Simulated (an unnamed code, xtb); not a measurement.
# Two structures of CH2ClGaSi

Structure a is `[Cl][Ga]1[CH]=[SiH]1`, a singlet and structure b is a singlet given by its coordinates. Both are isolated molecules in the gas phase, relaxed with PBE0-D3(BJ)/def2-SVP.

a (Å):

```tsv
atom	x (Å)	y (Å)	z (Å)
C	-0.8374	-0.6493	-1.0256
Cl	0.7995	1.0866	-4.1547
Ga	0.0932	-0.2209	-2.6296
Si	-0.1951	-2.2105	-1.5516
H	-1.4304	-0.1680	-0.2398
H	-0.3807	-3.5333	-0.8443
```

b (Å):

```xyz
6

C     0.2636   -1.8923   -1.1346
Cl   -1.6470   -0.5384   -3.3880
Ga   -1.2450    1.9369   -2.4146
Si   -0.3104   -0.3427   -1.6059
H     0.9346   -1.9754   -0.2726
H     0.0077   -2.8297   -1.6381
```

Close contacts (Å): C1–Si4 1.72, Cl2–Ga3 2.69, Cl2–Si4 2.24, Ga3–Si4 2.59, C1–H5 1.10, C1–H6 1.09.

Energies in hartree; the thermal terms are from PBE0-D3(BJ)/def2-SVP harmonic frequencies (ideal gas, rigid rotor, one conformer each, 298.15 K, 1 atm) and include the zero-point energy:

|  | a | b |
| --- | --- | --- |
| E, CCSD(T)/def2-TZVP | −2711.443323 | −2711.462357 |
| zero-point energy | 0.023948 | 0.026323 |
| H(298 K) − E | 0.030728 | 0.033611 |
| G(298 K) − E | −0.006899 | −0.006239 |

**Question.** Work out ΔE, ΔE₀, ΔH and ΔG for a → b in kcal/mol (1 Eh = 627.51 kcal/mol) and the equilibrium ratio [b]/[a].

**Answer.** 1. ΔE = −2711.462357 − (−2711.443323) = −0.019034 Eh = −11.94 kcal/mol.
2. ΔE₀ = ΔE + ΔZPE = −0.019034 + (+0.002375) Eh = −10.45 kcal/mol.
3. ΔH = ΔE + (+0.002883) Eh = −10.13 kcal/mol.
4. ΔG = ΔE + (+0.000660) Eh = −11.53 kcal/mol, so ΔS = (ΔH − ΔG)/T = +19.6 J/(mol K).
5. kT = 0.9442 mEh, so K = [b]/[a] = exp(−ΔG/kT) = exp(+19.46) ≈ 2.8 × 10^8.

Structure b is favoured at this temperature. An error of 1 kcal/mol in ΔG would change K by a factor of 5.4. Mirror images and further conformers aren't counted.

Other levels gave ΔE = −16.9 (PBE0-D3(BJ)/def2-SVP); −14.7 (HF/def2-TZVP); −8.1 (MP2/def2-TZVP) kcal/mol. The correlated steps freeze 20 core orbitals; the filled d shell of Ga is correlated, in a basis made for valence electrons. Programs: unnamed code.

The unnamed code was a development build.
